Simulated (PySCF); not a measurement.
PySCF input file for Al(H)2(Cl)(HOMe) (CH₆AlClO), SMILES CO.[AlH2][Cl] (of its parts, which are bonded in the computed structure), neutral, multiplicity 1, TDDFT-PBE/def2-SVPD. Geometry: r2SCAN-D4/def2-SVP. The structure was generated by enumeration; whether it is a known compound was not checked.

```python
import numpy as np
from pyscf import gto, scf, dft, tdscf

mol = gto.M(
    atom='''
    Al    1.05693436    0.16141686    0.35344655
    H     1.00129060    0.61298736    1.88056923
    H     2.28900432    0.55223245   -0.57555968
    Cl    0.05947898   -1.70454643   -0.03629141
    C    -1.65693557    1.40732115   -0.09665513
    O    -0.27045337    1.35810974   -0.48541194
    H    -1.78497756    2.02281978    0.80652214
    H    -1.94391173    0.36880699    0.10913697
    H    -2.25719888    1.79910630   -0.92912785
    H     0.04974414    2.21411248   -0.80616573
    ''',
    basis='def2-SVPD',
    charge=0,
    spin=0,
    max_memory=1600,
    verbose=4,
)
mf = dft.RKS(mol, xc='pbe').density_fit(auxbasis='def2-universal-jkfit')
mf.grids.level = 3
mf.conv_tol = 1e-9
mf.max_cycle = 100
mf.kernel()
mf.grids = dft.Grids(mol).set(level=1).build(with_non0tab=True)  # coarser grid for the response kernel
td = tdscf.TDDFT(mf)
td.singlet = True
td.nstates = 10
td.conv_tol = 1e-4
td.positive_eig_threshold = 1e-6
td.kernel(x0=td.get_init_guess(mf, 15))
td.analyze()
tt = tdscf.TDA(mf)
tt.singlet = False
tt.nstates = 4
tt.conv_tol = 1e-4
tt.positive_eig_threshold = 1e-6
tt.kernel(x0=tt.get_init_guess(mf, 9))
tt.analyze(verbose=3)
```

Output:

```
PySCF version 2.14.0

[INPUT] verbose = 4
[INPUT] num. atoms = 10
[INPUT] num. electrons = 50
[INPUT] charge = 0
[INPUT] spin (= nelec alpha-beta = 2S) = 0
[INPUT] symmetry False subgroup None
[INPUT] Mole.unit = angstrom
[INPUT] Symbol           X                Y                Z      unit          X                Y                Z       unit  Magmom
[INPUT]  1 Al     1.056934360000   0.161416860000   0.353446550000 AA    1.997316472042   0.305033657287   0.667917179172 Bohr   0.0
[INPUT]  2 H      1.001290600000   0.612987360000   1.880569230000 AA    1.892165005101   1.158378228220   3.553760802984 Bohr   0.0
[INPUT]  3 H      2.289004320000   0.552232450000  -0.575559680000 AA    4.325591262746   1.043568087598  -1.087650163542 Bohr   0.0
[INPUT]  4 Cl     0.059478980000  -1.704546430000  -0.036291410000 AA    0.112398982368  -3.221125919305  -0.068580825574 Bohr   0.0
[INPUT]  5 C     -1.656935570000   1.407321150000  -0.096655130000 AA   -3.131154433350   2.659451542808  -0.182651724234 Bohr   0.0
[INPUT]  6 O     -0.270453370000   1.358109740000  -0.485411940000 AA   -0.511082798766   2.566455455704  -0.917295624194 Bohr   0.0
[INPUT]  7 H     -1.784977560000   2.022819780000   0.806522140000 AA   -3.373118726894   3.822575383553   1.524105957998 Bohr   0.0
[INPUT]  8 H     -1.943911730000   0.368806990000   0.109136970000 AA   -3.673460780029   0.696944203925   0.206238983365 Bohr   0.0
[INPUT]  9 H     -2.257198880000   1.799106300000  -0.929127850000 AA   -4.265487691875   3.399818175980  -1.755797171206 Bohr   0.0
[INPUT] 10 H      0.049744140000   2.214112480000  -0.806165730000 AA    0.094002800902   4.184066196182  -1.523432440710 Bohr   0.0

nuclear repulsion = 212.825466423984
number of shells = 62
number of NR pGTOs = 210
number of NR cGTOs = 142
basis = def2-SVPD
ecp = {}


[settings echo left out]
init E= -818.848225381869
  HOMO = -0.310810154762779  LUMO = -0.0632573537030141  gap/eV = 6.73625
cycle= 1 E= -818.80138968094  delta_E= 0.0468  |g|= 0.562  |ddm|= 3.64
  HOMO = -0.182342691739691  LUMO = -0.0407179444977976  gap/eV = 3.85381
cycle= 2 E= -818.683652019737  delta_E= 0.118  |g|= 0.974  |ddm|= 1.39
  HOMO = -0.219990840051131  LUMO = -0.0606332619368777  gap/eV = 4.33634
cycle= 3 E= -818.868429197944  delta_E= -0.185  |g|= 0.131  |ddm|= 0.839
  HOMO = -0.23287086018407  LUMO = -0.0542300164718563  gap/eV = 4.86106
cycle= 4 E= -818.872295720986  delta_E= -0.00387  |g|= 0.0386  |ddm|= 0.189
  HOMO = -0.233704109465128  LUMO = -0.0547632628471684  gap/eV = 4.86923
cycle= 5 E= -818.872662400412  delta_E= -0.000367  |g|= 0.00951  |ddm|= 0.0678
  HOMO = -0.233004218283936  LUMO = -0.0549136458497319  gap/eV = 4.84609
cycle= 6 E= -818.872692248055  delta_E= -2.98e-05  |g|= 0.00178  |ddm|= 0.0155
  HOMO = -0.233024105749303  LUMO = -0.0549360038008646  gap/eV = 4.84602
cycle= 7 E= -818.87269320713  delta_E= -9.59e-07  |g|= 0.000345  |ddm|= 0.00293
  HOMO = -0.233005052443579  LUMO = -0.0549249552641977  gap/eV = 4.84581
cycle= 8 E= -818.872693241292  delta_E= -3.42e-08  |g|= 0.000106  |ddm|= 0.000616
  HOMO = -0.233009634130727  LUMO = -0.0549327657937559  gap/eV = 4.84572
cycle= 9 E= -818.872693244287  delta_E= -2.99e-09  |g|= 3.11e-05  |ddm|= 0.000155
  HOMO = -0.233012054796104  LUMO = -0.0549329226989994  gap/eV = 4.84578
cycle= 10 E= -818.872693244566  delta_E= -2.79e-10  |g|= 4.6e-06  |ddm|= 4.81e-05
  HOMO = -0.233011455726252  LUMO = -0.054932516356379  gap/eV = 4.84577
Extra cycle  E= -818.872693244567  delta_E= -9.09e-13  |g|= 5.06e-06  |ddm|= 1.45e-05
converged SCF energy = -818.872693244567
tot grids = 37864
Overwritten attributes  positive_eig_threshold  of <class 'pyscf.tdscf.rks.CasidaTDDFT'>


******** <class 'pyscf.tdscf.rks.CasidaTDDFT'> for <class 'pyscf.df.df_jk.DFRKS'> ********
nstates = 10 singlet
deg_eia_thresh = 1.000e-03
wfnsym = None
conv_tol = 0.0001
eigh lindep = 1e-12
eigh level_shift = 0
eigh max_cycle = 100


Excitation energies (eV)
[4.87759392 5.76857121 5.93825082 6.07219625 6.24984619 6.49766105
 6.78428736 6.90438227 7.04346339 7.14306373]

** Singlet excitation energies and oscillator strengths **
Excited State   1:      4.87759 eV    254.19 nm  f=0.0006
      25 -> 26        0.70663
Excited State   2:      5.76857 eV    214.93 nm  f=0.0359
      24 -> 26        0.70114
Excited State   3:      5.93825 eV    208.79 nm  f=0.0034
      23 -> 26        0.70371
Excited State   4:      6.07220 eV    204.18 nm  f=0.0012
      25 -> 27        0.69620
Excited State   5:      6.24985 eV    198.38 nm  f=0.0098
      22 -> 26        0.69654
Excited State   6:      6.49766 eV    190.81 nm  f=0.0251
      25 -> 28       -0.68380
      25 -> 29       -0.15080
Excited State   7:      6.78429 eV    182.75 nm  f=0.0058
      25 -> 28       -0.13186
      25 -> 29        0.67435
Excited State   8:      6.90438 eV    179.57 nm  f=0.0205
      24 -> 27        0.69743
Excited State   9:      7.04346 eV    176.03 nm  f=0.0310
      25 -> 30       -0.69895
Excited State  10:      7.14306 eV    173.57 nm  f=0.0199
      23 -> 27        0.70082

** Transition electric dipole moments (AU) **
state          X           Y           Z        Dip. S.      Osc.
  1         0.0383      0.0525     -0.0339      0.0054      0.0006
  2         0.0864     -0.4864      0.1007      0.2542      0.0359
  3        -0.0884      0.1232      0.0069      0.0230      0.0034
  4         0.0760     -0.0227      0.0385      0.0078      0.0012
  5         0.1218     -0.1646      0.1493      0.0642      0.0098
  6        -0.2141      0.1953      0.2719      0.1579      0.0251
  7        -0.1180      0.0883      0.1145      0.0348      0.0058
  8         0.3090      0.0023      0.1608      0.1213      0.0205
  9         0.1396     -0.0256     -0.3997      0.1799      0.0310
 10        -0.2436     -0.0034      0.2329      0.1136      0.0199

** Transition velocity dipole moments (imaginary part, AU) **
state          X           Y           Z        Dip. S.      Osc.
  1         0.0077      0.0089     -0.0071      0.0002      0.0007
  2         0.0186     -0.1041      0.0205      0.0116      0.0365
  3        -0.0195      0.0268      0.0011      0.0011      0.0034
  4         0.0189     -0.0050      0.0034      0.0004      0.0012
  5         0.0271     -0.0388      0.0337      0.0034      0.0098
  6        -0.0511      0.0468      0.0658      0.0091      0.0255
  7        -0.0306      0.0216      0.0297      0.0023      0.0061
  8         0.0762      0.0016      0.0392      0.0074      0.0193
  9         0.0430     -0.0077     -0.1183      0.0159      0.0409
 10        -0.0624     -0.0004      0.0613      0.0077      0.0194

** Transition magnetic dipole moments (imaginary part, AU) **
state          X           Y           Z
  1        -0.3745     -0.5124     -0.2017
  2         0.0067      0.0785      0.1894
  3         0.2861      0.1790      0.0145
  4         0.6846     -0.0611      0.4165
  5        -0.0856      0.2551      0.8957
  6         0.7977     -0.3196      0.0932
  7         0.0195      1.0882     -0.3729
  8         0.1708     -0.1219     -0.6959
  9         0.3961     -0.8123      0.2218
 10        -0.1237     -0.0609      0.2608
Overwritten attributes  positive_eig_threshold  of <class 'pyscf.tdscf.rks.TDA'>


******** <class 'pyscf.tdscf.rks.TDA'> for <class 'pyscf.df.df_jk.DFRKS'> ********
nstates = 4 triplet
deg_eia_thresh = 1.000e-03
wfnsym = None
conv_tol = 0.0001
eigh lindep = 1e-12
eigh level_shift = 0
eigh max_cycle = 100


Excitation energies (eV)
[4.77735117 5.61998036 5.8504028  5.91332412]

** Triplet excitation energies and oscillator strengths **
Excited State   1:      4.77735 eV    259.52 nm  f=0.0000
Excited State   2:      5.61998 eV    220.61 nm  f=0.0000
Excited State   3:      5.85040 eV    211.92 nm  f=0.0000
Excited State   4:      5.91332 eV    209.67 nm  f=0.0000
```

The run converged.
